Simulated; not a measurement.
Reaction (ligand exchange at the Si–Se bond): `C[SiH2][Se]C=O` + `NB(O)F` → `C[SiH2]OB(N)F` + `O=C[SeH]`

Isolated molecules relaxed with PBE0-D4/def2-TZVP; ΔE leaves out vibrations. CBS: MP2 limit from def2 TZ/QZ plus the TZ coupled-cluster correction, frozen cores. Functionals use def2-TZVPP. B3LYP here is the variant with VWN-RPA as its local correlation; programs differ in this. For Se outer-core shells are correlated without core-valence functions, which leaves a few kJ/mol of doubt a bond. Scalar relativity is left out up to krypton. Each species was taken in one conformer, which may not be the lowest.

`C[SiH2][Se]C=O`:

Cartesian coordinates in Å:
```
C 1.729 0.338 -0.806
Si 0.544 -0.620 0.265
Se -0.770 0.763 1.532
C -2.456 0.366 0.651
O -3.477 0.890 0.953
H 2.349 -0.347 -1.392
H 2.390 0.956 -0.195
H 1.188 0.991 -1.493
H 1.276 -1.530 1.181
H -0.418 -1.413 -0.553
H -2.357 -0.396 -0.144
```

`NB(O)F`:

Z-matrix (Å, degrees):
```
N
B 1 1.406
H 1 1.004 2 121.1
H 1 1.003 2 124.7 3 180.0
O 2 1.363 1 125.7 3 -180.0
F 2 1.337 1 118.3 3 0.0
H 5 0.957 2 114.6 1 0.0
```

`C[SiH2]OB(N)F`:

Cartesian coordinates in Å:
```
C 2.109 1.086 -0.484
Si 1.146 -0.372 0.144
O -0.460 -0.002 0.009
B -1.592 -0.691 0.309
N -2.863 -0.146 0.098
F -1.497 -1.932 0.823
H 1.887 1.980 0.103
H 1.867 1.292 -1.529
H 3.183 0.891 -0.415
H 1.446 -1.587 -0.661
H 1.475 -0.647 1.568
H -3.706 -0.644 0.315
H -2.993 0.773 -0.281
```

`O=C[SeH]`:

Cartesian coordinates in Å:
```
O 0.373 0.742 -1.573
C -0.078 0.246 -0.591
Se 1.002 -0.251 0.926
H -1.151 0.020 -0.451
H -0.146 -0.757 1.689
```

Is it downhill or uphill in electronic energy at CCSD(T)/CBS, and by how much? (Estimate.)

The program gave: Downhill: ΔE = -9.3 kcal/mol.

What do these levels give: B3LYP-D4, B2PLYP, PBE, PBE0, HF/def2-QZVPP, MP2/CBS(def2)? (An estimate is asked.)

The calculation gave: B3LYP-D4 -10.8, B2PLYP -11.1, PBE -6.8, PBE0 -7.8, HF/def2-QZVPP -16.0, MP2/CBS(def2) -8.2 kcal/mol.

Largest T1 diagnostic among the species: 0.015.

The D4 term adds +0.8 kcal/mol with B3LYP and +0.4 kcal/mol with PBE0; it sums over pairs of atoms, weighted by their polarisabilities, and B3LYP, whose exchange is more repulsive, gets the larger term. In def2-TZVPP, CCSD(T) changes the Hartree–Fock value by +5.1 kcal/mol (the triples alone add +1.1 kcal/mol) and MP2 changes it by +6.2 kcal/mol.

Wall-clock times of runs on species here (5 to 13 atoms): PBE0-D4/def2-TZVPP single point (4 runs), 1.5 to 4.2 s each on 2 to 4 threads, plus one NVIDIA H100 GPU for one of the runs; MP2/def2-QZVPP single point (4 runs), 5.5 to 35 s each on 2 to 4 threads, plus one NVIDIA H100 GPU for one of the runs; PBE0-D4/def2-TZVP relaxation (4 runs), 12 to 36 s each on 2 to 4 threads, plus one NVIDIA H100 GPU for one of the runs; PBE0-D4/def2-TZVP vibrational analysis (2 runs), 46 to 69 s each on 2 threads. They ran on various AMD EPYC and Arm Neoverse processors (where recorded). Some hosts and some GPUs were shared, so the times are rough. The program was a development build.
